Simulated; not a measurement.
`[F][GeH]([Cl])[O][SiH3]` + `[SiH3]N[SiH3]` → `[F][GeH]([Cl])[N]([SiH3])[SiH3]` + `O[SiH3]` at 298.15 K and 1 bar (ligand exchange at a Ge–O bond).

Isolated molecules relaxed with PBE0-D4/def2-TZVP; ΔE leaves out vibrations. CCSD(T)/CBS is the MP2 limit (def2-TZVPP, def2-QZVPP) plus CCSD(T) − MP2 in def2-TZVPP, frozen cores. This one scheme is used for every species. For Ge outer-core shells are correlated without core-valence functions, which leaves a few kJ/mol of doubt a bond. Scalar relativity is left out up to krypton. Each species was taken in one conformer, which may not be the lowest.

| species | CCSD(T)/CBS energy (Eh) | H − E (kJ/mol) | S (J/(mol·K)) |
| --- | --- | --- | --- |
| `[F][GeH]([Cl])[O][SiH3]` | -3002.48481 | 133.0 | 397.6 |
| `[SiH3]N[SiH3]` | -637.10515 | 192.5 | 335.8 |
| `[F][GeH]([Cl])[N]([SiH3])[SiH3]` | -3272.89201 | 211.4 | 439.2 |
| `O[SiH3]` | -366.69042 | 113.5 | 257.8 |

H − E and S are ideal-gas, rigid-rotor, harmonic terms from PBE0-D4/def2-TZVP, for one conformer and one mirror image of each species. 1 Eh = 2625.50 kJ/mol, R = 8.31446 J/(mol·K).

Task: By hand: ΔE, ΔH, ΔS and ΔG.

Result: ΔE = (-3272.89201) + (-366.69042) − (-3002.48481) − (-637.10515) = 0.00753 Eh = 19.8 kJ/mol. Δ(H − E) = 211.4 + 113.5 − 133.0 − 192.5 = -0.6, so ΔH = 19.2 kJ/mol. ΔS = 439.2 + 257.8 − 397.6 − 335.8 = -36.4 J/(mol·K). ΔG = 19.2 − 298.15 × (-36.4)/1000 = 30.1 kJ/mol.

Task: By hand: the equilibrium constant, and the temperature at which ΔG would vanish if ΔH and ΔS stayed fixed.

Result: log₁₀ K = −ΔG/(RT ln 10) = -5.3. ΔH and −TΔS have one sign here, so there is no such temperature.

TΔS isn't small against ΔH here. A doubt of 5 kJ/mol in ΔE shifts log₁₀ K by 0.9 here. Other conformers and mirror images would add mixing entropy, several J/(mol·K) or more a flexible species. Modes under 60 cm⁻¹, often nearly free rotors, make the harmonic entropy too high. These are equilibria of isolated gas molecules and say nothing of rates. Largest T1 diagnostic: 0.012 (customary marks: 0.02 for closed shells, 0.045 for open ones).

Wall times of runs on species here (6 to 13 atoms): PBE0-D4/def2-TZVPP single point (4 runs), 1 to 29 s each on 2 to 4 threads, plus one NVIDIA H100 GPU for one of the runs; PBE0-D4/def2-TZVP vibrational analysis (4 runs), 22 s to 5.3 min each on 2 to 4 threads, plus one NVIDIA H100 GPU for one of the runs. They ran on AMD EPYC 7R13 or Arm Neoverse V1 (where recorded). Some hosts and some GPUs were shared, so the times are rough. The program was a development build.
